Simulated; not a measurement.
Results of a calculation; reference values are marked as such.
Effect of the nuclear size on the curium ion Cm+, [Rn] 5f7 7s2. Code: a radial shooting solver on a logarithmic mesh with Libxc functionals. Model: Dirac Kohn-Sham, relativistic LDA (MacDonald-Vosko exchange, VWN5 correlation), spin-unpolarised, spherical densities, finite nucleus; open shells fill j = l - 1/2 first; Fermi nuclear charge, rms radius 5.8153 fm. The rms radius is varied about that value; shifts are against it.

[
 {"rms radius (fm)": "4.6581", "total energy shift (eV)": "-194", "density at nucleus (e/bohr^3)": "9.776e+06", "1s1/2 shift (meV)": "-73600", "2s1/2 shift (meV)": "-12900", "5p1/2 shift (meV)": "-11.4", "6s1/2 shift (meV)": "-41.4", "6p1/2 shift (meV)": "1.50", "7s1/2 shift (meV)": "-3.73", "7p1/2 (empty) shift (meV)": "1.45"},
 {"rms radius (fm)": "5.6059", "total energy shift (eV)": "-36.3", "density at nucleus (e/bohr^3)": "8.707e+06", "1s1/2 shift (meV)": "-13800", "2s1/2 shift (meV)": "-2420", "5p1/2 shift (meV)": "-2.15", "6s1/2 shift (meV)": "-7.73", "6p1/2 shift (meV)": "0.279", "7s1/2 shift (meV)": "-0.698", "7p1/2 (empty) shift (meV)": "0.271"},
 {"rms radius (fm)": "5.8153", "total energy shift (eV)": "0", "density at nucleus (e/bohr^3)": "8.51e+06", "1s1/2 shift (meV)": "0.000", "2s1/2 shift (meV)": "0.000", "5p1/2 shift (meV)": "0.000", "6s1/2 shift (meV)": "0.000", "6p1/2 shift (meV)": "0.000", "7s1/2 shift (meV)": "0.000", "7p1/2 (empty) shift (meV)": "0.000"},
 {"rms radius (fm)": "6.1119", "total energy shift (eV)": "52.2", "density at nucleus (e/bohr^3)": "8.249e+06", "1s1/2 shift (meV)": "19800", "2s1/2 shift (meV)": "3490", "5p1/2 shift (meV)": "3.11", "6s1/2 shift (meV)": "11.1", "6p1/2 shift (meV)": "-0.399", "7s1/2 shift (meV)": "1.00", "7p1/2 (empty) shift (meV)": "-0.390"},
 {"rms radius (fm)": "6.926", "total energy shift (eV)": "200", "density at nucleus (e/bohr^3)": "7.626e+06", "1s1/2 shift (meV)": "76100", "2s1/2 shift (meV)": "13400", "5p1/2 shift (meV)": "12.0", "6s1/2 shift (meV)": "42.7", "6p1/2 shift (meV)": "-1.52", "7s1/2 shift (meV)": "3.85", "7p1/2 (empty) shift (meV)": "-1.50"}
]

Slopes of the eigenvalues against <r^2> in GHz/fm^2, as finite differences over the two radii next to the reference (eigenvalue slopes, not the field-shift constants of lines): 1s1/2 1370000, 2s1/2 241000, 5p1/2 214, 6s1/2 769, 6p1/2 -27.6, 7s1/2 69.4, 7p1/2 (empty) -27.0.

Time and hardware: 5 timed runs behind this took 0.17 s of wall time each, on one thread (processor not recorded).
